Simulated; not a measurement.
A set of 12 reactions (redistribution), with CCSD(T)/CBS values in kJ/mol:

```tsv
reaction	ΔE
`F[SiH2][Si](Cl)(Cl)Cl` + `C=C[Si](F)(Cl)Cl` → `F[SiH2][Si](F)(Cl)Cl` + `C=C[Si](Cl)(Cl)Cl`	5.2
`O[SiH]([SiH3])[SiH2]S` + `O=[C]([SiH3])[GaH2]` → `O=C([SiH3])[SiH2]S` + `O[SiH]([SiH3])[GaH2]`	-14.4
`BC[SiH2]SC` + `C[CH2][Zn][Cl]` → `BC[SiH2]CC` + `C[S][Zn][Cl]`	-36.3
`BC[SiH2]SC` + `O[SiH2][NH][AlH2]` → `BC[SiH2][NH][AlH2]` + `CS[SiH2]O`	6.7
`BrBB1C=C1` + `OC[SiH2]Cl` → `Cl[SiH2]BBr` + `OCB1C=C1`	19.7
`F[SiH2][Si](Cl)(Cl)Cl` + `C[SiH](F)S` → `F[SiH2][SiH](F)S` + `C[Si](Cl)(Cl)Cl`	-2.3
`C=C[SiH2]BC` + `C[SiH2][AlH][SnH3]` → `C=C[SiH2][SnH3]` + `C[BH][AlH][SiH2]C`	32.5
`C[SiH2][SiH2]F` + `[SiH3]NPS` → `C[SiH2]NPS` + `F[SiH2][SiH3]`	-3.8
`C=C[N](C)[GeH3]` + `[SiH3]S` → `[SH][GeH3]` + `C=CN(C)[SiH3]`	-30.9
`N[SiH2]C(F)S` + `CN([SiH3])[SiH3]` → `C[SiH2]C(F)S` + `NN([SiH3])[SiH3]`	153.2
`O[SiH]([SiH3])[SiH2]S` + `FC(F)([SiH3])Cl` → `O[SiH](F)[SiH2]S` + `FC([SiH3])([SiH3])Cl`	-192.1
`[AlH2][NH][SiH2]CCl` + `[SiH3]O[SiH2][GaH2]` → `[AlH2][NH][SiH2]O[SiH3]` + `ClC[SiH2][GaH2]`	-20.9
```

Isolated molecules relaxed with PBE0-D4/def2-TZVP; ΔE leaves out vibrations. CCSD(T)/CBS adds triple-zeta CCSD(T) − MP2 to the extrapolated MP2 energy (def2 sets, frozen cores). Functionals use def2-TZVPP. B3LYP here is the variant with VWN-RPA as its local correlation; programs differ in this. Elements past krypton have def2 core potentials. For Br, Ga, Ge, Sn outer-core shells are correlated without core-valence functions, which leaves a few kJ/mol of doubt a bond. Scalar relativity is left out up to krypton. Each species was taken in one conformer, which may not be the lowest. Close contacts that the SMILES don't draw, and that count in the energies: S···B 2.10 Å in `BC[SiH2]SC`; Cl···Al 2.61 Å in `[AlH2][NH][SiH2]CCl`; Ga···Cl 2.76 Å in `ClC[SiH2][GaH2]`.

Give the mean, mean absolute and largest difference (level minus CCSD(T)/CBS, kJ/mol) for: PBE0-D4, ωB97X-V, ωB97M-V, r2SCAN, B3LYP, MP2/def2-TZVPP, SCS-MP2/def2-TZVPP, CCSD(T)/def2-TZVPP, HF/def2-QZVPP, MP2/def2-QZVPP, SCS-MP2/def2-QZVPP, HF/CBS(def2), MP2/CBS(def2), CCSD/CBS(def2). (Best estimate.)

The program gave:
| level | mean | mean absolute | largest |
| --- | --- | --- | --- |
| PBE0-D4 | 4.1 | 6.1 | 26.6 |
| ωB97X-V | 0.3 | 2.6 | 14.9 |
| ωB97M-V | 0.2 | 2.6 | 5.9 |
| r2SCAN | 3.3 | 5.0 | 19.5 |
| B3LYP | -2.4 | 5.9 | -16.8 |
| MP2/def2-TZVPP | 1.9 | 3.8 | 15.9 |
| SCS-MP2/def2-TZVPP | -0.6 | 2.2 | -5.7 |
| CCSD(T)/def2-TZVPP | 0.6 | 1.5 | 6.4 |
| HF/def2-QZVPP | -11.9 | 13.9 | -66.2 |
| MP2/def2-QZVPP | 1.4 | 4.0 | 12.2 |
| SCS-MP2/def2-QZVPP | -1.1 | 2.6 | -10.3 |
| HF/CBS(def2) | -12.0 | 14.0 | -66.6 |
| MP2/CBS(def2) | 1.4 | 4.2 | -13.8 |
| CCSD/CBS(def2) | -2.0 | 2.4 | -10.2 |

The largest T1 diagnostic in the set is 0.018, for `O=[C]([SiH3])[GaH2]` (customary mark 0.02).

CCSD(T)/CBS is a level of theory with its own doubt, and the functionals carry their triple-zeta basis error, so these figures describe this set and don't rank the functionals.

Wall times of runs on species here (6 to 16 atoms): PBE0-D4/def2-TZVPP single point (45 runs), 1.6 to 8 s each; B97M-V/def2-TZVPP single point (38 runs), 3.4 to 19 s each; wB97M-V/def2-TZVPP single point (45 runs), 4.7 to 26 s each; MP2/def2-QZVPP single point (43 runs), 5.5 to 57 s each; CCSD(T)/def2-TZVPP single point (43 runs), 8 s to 22 min each; PBE0-D4/def2-TZVP vibrational analysis (38 runs), 28 s to 6.6 min each. They ran on 2 to 4 threads of various AMD EPYC, Arm Neoverse and Intel Xeon processors (where recorded). Some hosts were shared with other jobs. The program was a development build.
